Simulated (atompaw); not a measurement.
**Cutoff test, molybdenum, PAW (atompaw)**

molybdenum (Mo), PAW, made with atompaw 4.2.0.5 (PBE, scalar-relativistic). Core [Ar] 3d10, reference 4s2 4p6 4d5 5s0.5 5p0 (charge +0.5). Waves: 4s (bound): rc 1.90 bohr; 5s (bound): rc 1.90 bohr; 4p (bound): rc 1.85 bohr; 5p (bound, empty): rc 2.35 bohr; 4d (bound): rc 2.35 bohr; 4d channel at 3.45 Ry: rc 2.35 bohr. Local part: bessel scheme, radius 2.00 bohr. Core correction: smooth core density matched at 1.95 bohr. Augmentation charge: sinc compensation charge, radius 2.35 bohr; PAW radius 2.35 bohr; waves and projectors: custom polynom2 7 10 vanderbiltortho.

The pseudo-atom Hamiltonian at the reference potential is diagonalised in spherical Bessel functions j_l(qr) that vanish at 20 bohr, with q² up to the cutoff. All-electron valence levels (Ry): 4s -4.9659, 5s -0.5041, 4p -3.0665, 5p -0.2467, 4d -0.5100.

Problem. How do the lowest levels (Ry) of each channel move with the cutoff, and are there ghosts?

Solution.

```tsv
cutoff (Ry)	s #1	s #2	p #1	p #2	d #1	d #2	f #1	Σ f·Δε (mRy)
8	-4.8325	-0.4805	-1.9895	-0.2455	-0.4797	-0.0387	0.0282	6892.4
10	-4.9118	-0.4939	-2.6813	-0.2461	-0.4934	-0.0388	0.0282	2508.2
15	-4.9606	-0.5030	-3.0463	-0.2464	-0.4972	-0.0392	0.0282	196.6
18	-4.9654	-0.5040	-3.0619	-0.2466	-0.5047	-0.0396	0.0282	55.9
21	-4.9658	-0.5041	-3.0658	-0.2467	-0.5079	-0.0398	0.0282	15.7
30	-4.9658	-0.5041	-3.0665	-0.2467	-0.5092	-0.0398	0.0282	4.4
35	-4.9658	-0.5041	-3.0665	-0.2467	-0.5095	-0.0398	0.0282	2.9
40	-4.9658	-0.5041	-3.0665	-0.2467	-0.5099	-0.0399	0.0282	1.3
45	-4.9658	-0.5041	-3.0665	-0.2467	-0.5099	-0.0399	0.0282	1.0
55	-4.9658	-0.5041	-3.0665	-0.2467	-0.5100	-0.0399	0.0282	0.7
60	-4.9658	-0.5041	-3.0665	-0.2467	-0.5100	-0.0399	0.0282	0.5
400	-4.9658	-0.5041	-3.0665	-0.2467	-0.5100	-0.0399	0.0282	0.0
```

Result: no extra level below or beside the all-electron valence levels (s, p, d, f tested); 10 mRy is reached at 25 Ry and 1 mRy at 50 Ry.

The atompaw run behind this took 4.5 s (wall time) on one thread (processor not recorded).
